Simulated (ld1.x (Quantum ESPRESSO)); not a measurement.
**Cu (Z = 29) RRKJ: all-electron and pseudo phase curves**

| Property | Result |
| --- | --- |
| Element | copper |
| Generator | ld1.x (Quantum ESPRESSO) 7.5 |
| Type | norm-conserving RRKJ (Kleinman–Bylander form) |
| Functional | PBE |
| Relativity | scalar-relativistic |
| Frozen core | [Ne] |
| Valence charge | 19 |
| Reference configuration | 3s2 3p6 3d10 4s0 4p1 |
| Partial waves | 3s (bound): rc 0.80 bohr; 3d (bound): rc 0.80 bohr; 3p (bound): rc 0.95 bohr |
| Local potential | the p channel |
| Core correction | a·sin(br)/r model core inside 0.70 bohr |
| rho0 | 0.005 |

Occupied shells without a wave of their own: 4p. They enter only through the test configuration that unscreens the potential, and ld1.x also counts them in the model core charge.

The phase is arctan(r·u′/u) with u = r·R(r), unwrapped; energies in Ry, scanned from -11 to 5 Ry. A pole is an energy at which the radial function vanishes at the test radius. The pseudo phase is shifted by a multiple of π to meet the all-electron one at the reference energy, and phase errors are pseudo minus all-electron; the curves can meet again beyond the range given. Levels narrower than the energy grid can be missing from the lists of poles.

Problem. For each channel, where are the poles, and over which energies does the pseudopotential scatter like the atom?

Solution.

| channel | radius (bohr) | reference energy (Ry) | poles, all-electron | poles, pseudo | unbroken range about the reference energy with phases within 0.05 rad | phase error 1 Ry above the reference energy (rad) |
| --- | --- | --- | --- | --- | --- | --- |
| s | 1.05 | -8.59 | -5.17 | -5.20 | the whole range | -0.000 |
| p | 1.05 | -5.46 | -1.73 | -1.77 | the whole range | -0.000 |
| d | 1.05 | -0.53 | 3.28 | 3.31 | the whole range | +0.000 |

ld1.x takes every shell without a wave as core, so the model core holds the 4p electrons as well and exchange and correlation see them twice. This cancels in the reference configuration, but the file is broken for other ones, and its errors say nothing about a proper core correction.

Phases in the d channel:

```csv
E (Ry),all-electron,pseudo
-11.00,1.271,1.271
-10.76,1.267,1.267
-10.52,1.263,1.263
-10.28,1.259,1.259
-10.04,1.254,1.254
-9.80,1.250,1.250
-9.56,1.245,1.245
-9.32,1.240,1.240
-9.08,1.234,1.234
-8.84,1.228,1.228
-8.60,1.222,1.222
-8.36,1.216,1.216
-8.12,1.209,1.209
-7.88,1.202,1.202
-7.64,1.194,1.195
-7.40,1.186,1.187
-7.16,1.178,1.178
-6.92,1.169,1.169
-6.68,1.159,1.159
-6.44,1.148,1.148
-6.20,1.136,1.137
-5.96,1.124,1.124
-5.72,1.110,1.110
-5.48,1.095,1.095
-5.24,1.079,1.079
-5.00,1.060,1.060
-4.76,1.040,1.040
-4.52,1.017,1.018
-4.28,0.992,0.992
-4.04,0.963,0.963
-3.80,0.930,0.930
-3.56,0.891,0.892
-3.32,0.847,0.847
-3.08,0.794,0.795
-2.84,0.733,0.733
-2.60,0.658,0.659
-2.36,0.569,0.569
-2.12,0.460,0.460
-1.88,0.329,0.330
-1.64,0.174,0.174
-1.40,-0.003,-0.003
-1.16,-0.196,-0.196
-0.92,-0.391,-0.391
-0.68,-0.574,-0.574
-0.44,-0.737,-0.737
-0.20,-0.876,-0.876
0.04,-0.992,-0.992
0.28,-1.088,-1.088
0.52,-1.168,-1.168
0.76,-1.235,-1.234
1.00,-1.291,-1.290
1.24,-1.339,-1.338
1.48,-1.380,-1.379
1.72,-1.415,-1.415
1.96,-1.447,-1.446
2.20,-1.475,-1.474
2.44,-1.500,-1.499
2.68,-1.523,-1.521
2.92,-1.543,-1.542
3.16,-1.562,-1.560
3.40,-1.579,-1.577
3.64,-1.596,-1.593
3.88,-1.611,-1.609
4.12,-1.625,-1.623
4.36,-1.638,-1.636
4.60,-1.651,-1.648
4.84,-1.663,-1.661
```

Timing: the run behind this needed 1.7 s on one thread (processor not recorded).
